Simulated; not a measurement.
Born–Oppenheimer molecular dynamics of CH$_{4}$AlFS (8 atoms, charge 0, multiplicity 1). It starts from a relaxed structure.

Method: UKS BHLYP/STO-3G.

| Item | Value |
| --- | --- |
| ensemble | NVE (velocity Verlet) |
| time step | 0.5 fs |
| steps asked | 100 |
| starting velocities drawn for | 300 K |
| masses | H 10 u |
| seed | 213681 |

First frame:

```xyz
8
Properties=species:S:1:pos:R:3
F -1.800 1.329 -0.026
Al -0.246 1.050 -0.404
C 0.666 -0.243 0.614
S -0.007 -1.327 -0.756
H 0.444 1.803 -1.472
H 0.321 -0.619 1.575
H 1.751 -0.308 0.575
H -1.129 -1.685 -0.105
```

(1) How far do the bonds stretch over the last three quarters of this one trajectory? (Pairs bonded in most of those frames.)

Answers

(1) 
```tsv
bond	mean (Å)	spread (Å)	shortest	longest
F1–Al2	1.627	0.014	1.61	1.65
Al2–C3	1.901	0.024	1.83	1.93
Al2–S4	2.461	0.008	2.44	2.47
Al2–H5	1.484	0.019	1.46	1.51
C3–S4	1.866	0.027	1.83	1.91
C3–H6	1.089	0.022	1.06	1.13
C3–H7	1.087	0.017	1.07	1.12
S4–H8	1.349	0.022	1.31	1.38
```

Mean temperature of the second half: 167 K. The conserved energy stayed within 0.036 meV per atom of its start (net change 0.033 meV per atom), so the integration is sound. A run of 0.05 ps of so small a system gives no equilibrium averages. Limits of this set-up: minimal basis.

The run took 4.5 min on 1 thread of Intel(R) Xeon(R) Processor @ 2.70GHz (shared host), peak memory 0.13 GiB.
